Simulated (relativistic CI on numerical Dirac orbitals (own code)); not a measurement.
## Energy levels of Rn60+

These numbers are calculated, not measured: Dirac-Coulomb-Breit CI, separate exchange-only KLI orbitals for each configuration, a model potential for QED, unscaled Slater integrals (own radial code, finite nucleus).

Configuration list (outside the closed core [Ne]): 3s2 3p6 3d8, 3s2 3p5 3d9, 3s2 3p4 3d10, 3s 3p6 3d9, 3p6 3d10, 3s 3p5 3d10, 3s2 3p6 3d7 4s, 3s2 3p6 3d7 4p, 3s2 3p4 3d9 4s, 3s2 3p6 3d7 4d, 3s2 3p4 3d9 4p, 3s2 3p5 3d8 4s, 3s2 3p6 3d7 4f, 3s2 3p4 3d9 4d, 3s2 3p5 3d8 4p, 3s 3p5 3d9 4s. Levels of other configurations are missing.

The lowest level is 3s2 3p6 3d8 3F_4, with 85 % of that term; Hund's rules for 3s2 3p6 3d8 give 3F with J = 4, in agreement.

```csv
No.,Configuration,Term,J,E (eV),%,Next component (%),Landé g,Lifetime (s)
1,3s2 3p6 3d8,3F,4,0.00,85,15 1G,1.196,
2,3s2 3p6 3d8,1D,2,11.13,49,43 3P,1.172,1.18e+01
3,3s2 3p6 3d8,1S,0,36.22,53,47 3P,,4.74e-02
4,3s2 3p6 3d8,3F,3,136.27,100,,1.067,3.24e-08
5,3s2 3p6 3d8,3P,2,148.06,51,29 3F,1.143,5.72e-08
6,3s2 3p6 3d8,1G,4,153.89,85,15 3F,1.022,1.21e-07
7,3s2 3p6 3d8,3P,1,154.84,100,,1.486,4.55e-08
8,3s2 3p6 3d8,3F,2,281.23,63,31 1D,0.803,2.14e-08
9,3s2 3p6 3d8,3P,0,311.14,53,47 1S,,1.76e-08
10,3s2 3p5 3d9,3F°,4,581.77,100,,1.234,1.06e-12
11,3s2 3p5 3d9,1D°,2,593.93,51,39 3P°,1.173,4.97e-13
12,3s2 3p5 3d9,3D°,3,613.53,76,19 1F°,1.241,2.51e-13
13,3s2 3p5 3d9,1P°,1,627.02,56,36 3P°,1.121,3.43e-13
14,3s2 3p5 3d9,3D°,2,736.57,54,18 3F°,1.066,3.63e-13
15,3s2 3p5 3d9,3P°,0,746.22,100,,,3.99e-13
16,3s2 3p5 3d9,3P°,1,747.81,48,43 3D°,1.008,3.45e-13
17,3s2 3p5 3d9,3F°,3,748.06,55,43 1F°,1.035,3.71e-13
18,3s2 3p4 3d10,3P,2,1203.90,67,32 1D,1.320,1.79e-13
19,3s2 3p4 3d10,1S,0,1230.22,65,35 3P,,1.67e-13
20,3s2 3p5 3d9,3P°,2,1266.67,48,36 3D°,1.279,5.63e-14
21,3s2 3p5 3d9,3F°,3,1274.84,40,38 1F°,1.090,5.17e-14
22,3s2 3p5 3d9,3F°,2,1384.45,74,20 1D°,0.749,1.17e-13
23,3s2 3p5 3d9,3D°,1,1424.25,48,35 1P°,0.823,4.70e-14
24,3s 3p6 3d9,3D,3,1564.63,100,,1.317,5.88e-14
25,3s 3p6 3d9,1D,2,1578.40,51,48 3D,1.069,5.92e-14
26,3s 3p6 3d9,3D,1,1704.79,100,,0.484,6.08e-14
27,3s 3p6 3d9,3D,2,1711.95,52,45 1D,1.075,6.83e-14
28,3s2 3p4 3d10,3P,1,1863.89,100,,1.485,4.51e-14
29,3s2 3p4 3d10,1D,2,1881.98,66,30 3P,1.134,3.93e-14
30,3s 3p5 3d10,3P°,2,2148.37,100,,1.482,9.17e-14
31,3s 3p5 3d10,1P°,1,2192.26,62,38 3P°,1.174,4.54e-14
32,3s2 3p6 3d7 4s,5F,5,2413.06,55,38 3G,1.283,8.44e-11
33,3s2 3p6 3d7 4s,3F,4,2417.48,44,21 1G,1.122,1.72e-11
34,3s2 3p6 3d7 4s,3P,2,2430.70,51,18 3D,1.401,2.99e-11
35,3s2 3p6 3d7 4s,1P,1,2432.41,32,31 3P,0.993,1.96e-11
36,3s2 3p6 3d7 4s,3D,3,2439.52,52,23 5P,1.338,2.20e-11
37,3s2 3p6 3d7 4s,1D,2,2442.17,31,22 3D,1.067,1.37e-11
38,3s2 3p6 3d7 4p,3F°,4,2537.13,34,29 5D°,1.258,1.11e-11
39,3s2 3p6 3d7 4p,3G°,5,2539.34,37,16 3H°,1.149,1.46e-11
40,3s2 3p4 3d10,3P,0,2543.58,65,35 1S,,2.64e-14
41,3s2 3p6 3d7 4s,5F,4,2550.79,73,11 3F,1.269,6.08e-11
42,3s2 3p6 3d7 4s,3F,3,2553.62,46,35 5F,1.070,2.28e-11
43,3s2 3p6 3d7 4p,3P°,1,2554.05,30,21 3D°,1.333,1.09e-11
44,3s2 3p6 3d7 4p,3D°,2,2554.93,29,23 3F°,1.063,1.65e-11
45,3s2 3p6 3d7 4s,5F,5,2558.41,38,26 3H,1.196,5.54e-11
46,3s2 3p6 3d7 4s,3F,4,2561.26,38,37 3H,1.021,2.09e-11
47,3s2 3p6 3d7 4p,3P°,2,2563.09,28,27 3D°,1.294,6.67e-12
48,3s2 3p6 3d7 4p,3F°,3,2564.40,27,23 3D°,1.112,9.93e-12
49,3s2 3p6 3d7 4s,3D,1,2564.50,27,26 3P,1.050,3.37e-11
50,3s2 3p6 3d7 4s,5P,2,2564.53,33,21 3D,1.279,2.79e-11
51,3s2 3p6 3d7 4s,5P,3,2565.93,55,22 3D,1.454,6.20e-11
52,3s2 3p6 3d7 4s,3H,6,2568.65,100,,1.151,4.57e-11
53,3s2 3p6 3d7 4s,3P,1,2568.91,47,26 5P,1.552,2.22e-11
54,3s2 3p6 3d7 4s,3P,2,2570.35,47,15 1D,1.257,1.61e-11
55,3s2 3p6 3d7 4s,3P,0,2570.78,100,,,1.74e-11
56,3s2 3p6 3d7 4s,1H,5,2571.12,59,41 3H,0.999,2.25e-11
57,3s2 3p6 3d7 4s,3F,4,2579.15,61,19 3G,1.153,3.23e-11
58,3s2 3p6 3d7 4s,3F,3,2579.92,43,34 3G,0.946,2.73e-11
59,3s2 3p6 3d7 4s,1F,3,2584.37,39,30 3D,1.148,2.44e-11
60,3s2 3p6 3d7 4s,3F,2,2584.65,60,19 1D,0.848,2.30e-11
61,3s2 3p6 3d7 4s,3D,1,2606.66,89,5 1P,0.515,1.81e-11
62,3s2 3p6 3d7 4s,3D,2,2607.93,53,36 1D,1.102,1.38e-11
63,3s2 3p6 3d7 4p,5F°,3,2675.37,31,25 5D°,1.226,1.73e-13
64,3s2 3p6 3d7 4p,5G°,4,2676.02,36,24 3G°,1.095,5.97e-13
65,3s2 3p6 3d7 4p,3I°,5,2683.40,28,24 3G°,1.060,7.61e-13
66,3s2 3p6 3d7 4p,5D°,4,2684.42,24,23 3F°,1.153,7.09e-14
67,3s2 3p6 3d7 4p,3F°,2,2688.17,30,21 5G°,0.984,4.41e-13
68,3s2 3p6 3d7 4p,3D°,1,2688.20,38,27 5D°,0.979,2.91e-13
69,3s2 3p6 3d7 4p,5P°,2,2689.13,21,19 5D°,1.439,8.43e-13
70,3s2 3p6 3d7 4p,3P°,0,2690.62,43,42 5D°,,1.70e-11
```

Energies count from the lowest computed level; ° marks odd parity; lifetimes are radiative, by E1, M1, E2, M2 decay to levels of this space only.

The mean weight of the leading LS term, summed over parents, in these 70 levels is 56 %, and that of the leading jj configuration (from the same eigenvectors) 99 %, so jj coupling describes them better and the LS labels are nominal.

At this charge energies of transitions that change n are usually good to better than 1 %, and those within a shell (Δn = 0) to a few per cent.

LS names give the leading component of a level, which can be under half, so a name can repeat, a term be missing and a line seem to break the LS rules.

Time and hardware: the calculation behind this took 0.66 s of wall time on one thread (processor not recorded).
